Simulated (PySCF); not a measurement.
Labels have come off several samples. The candidates:

A. `CC1=C[C@H]1C(F)(F)F`
B. SMILES n1c(C)oc(C2CC2)n1
C. 1,2,4-Tricyanobenzene (N#Cc1ccc(C#N)c(C#N)c1)
D. SMILES CC1=C(C=O)N(C)N=C1

Spectrum 1. 1H NMR (500 MHz, computed): δ 8.29 (s, 1H), 8.13 (m, 1H), 8.12 (m, 1H). 13C{1H} NMR (computed): δ 145.6 (CH), 142.4 (CH), 141.2 (CH), 125.2 (C), 123.6 (C), 122.0 (C), 121.7 (C), 120.5 (C), 120.0 (C).

Spectrum 2. 1H NMR (500 MHz, computed): δ 10.36 (s, 1H), 7.30 (s, 1H), 4.23 (s, 3H), 2.54 (s, 3H). 13C{1H} NMR (computed): δ 182.9 (CH), 141.3 (CH), 140.1 (C), 132.9 (C), 42.5 (CH3), 10.8 (CH3).

Spectrum 3. 1H NMR (500 MHz, computed): δ 6.42 (m, 1H), 2.42 (s, 3H), 1.74 (m, 1H). 13C{1H} NMR (computed): δ 135.9 (C), 123.6 (C), 104.1 (CH), 22.5 (CH), 13.1 (CH3).

Spectrum 4. 1H NMR (500 MHz, computed): δ 2.54 (s, 3H), 2.44 (m, 1H), 1.06 (m, 2H), 0.94 (m, 2H). 13C{1H} NMR (computed): δ 175.2 (C), 168.0 (C), 13.6 (CH3), 10.8 (CH), 10.8 (CH2).

PySCF calculation with GFN2-xTB structure and σ from GIAO-PBE0/pcSseg-1; no solvent, non-relativistic Hamiltonian, averaged over atoms made equivalent by symmetry, fast rotation or ring inversion, one conformer.

Chemical shifts δ = σref − σ; 1H, 13C vs TMS, all at this level. Splittings of carbon signals by F and P are missing where no couplings were computed. Where no couplings were computed, multiplicities follow the n + 1 count of equivalent neighbours, and m marks all less simple cases (inequivalent or close neighbours, rings, F or P nearby). Shifts are as computed. Against solution values, carbons near 30 ppm lie about +3 ppm off and those near 130 ppm about +5 ppm. Of 1211 compounds with measured shifts, 218 miss one by over three times the rms of a fit or turn the order of signals round; such compounds aren't used in these exercises.

Match each spectrum to its structure.

## Answers

1–C, 2–D, 3–A, 4–B.

- Spectrum 1 (C): 9 13C signals; δC 122.0 is a nitrile carbon; δC 120.5 is a nitrile carbon.
- Spectrum 2 (D): 6 13C signals; δC 182.9 is an aldehyde carbonyl carbon; δC 141.3 is an aromatic CH next to a ring nitrogen.
- Spectrum 3 (A): 5 13C signals; δC 135.9 is a CF3 carbon; δC 123.6 is a fully substituted alkene carbon.
- Spectrum 4 (B): 5 13C signals; δC 13.6 is a methyl carbon on an aromatic ring; δC 10.8 is a three-membered-ring carbon.

Time and hardware: 4 timed runs behind this (PBE0/pcSseg-1 NMR shielding; inputs of 13 to 17 atoms) took 22 s to 1.7 min of wall time each, on one thread (processor not recorded).
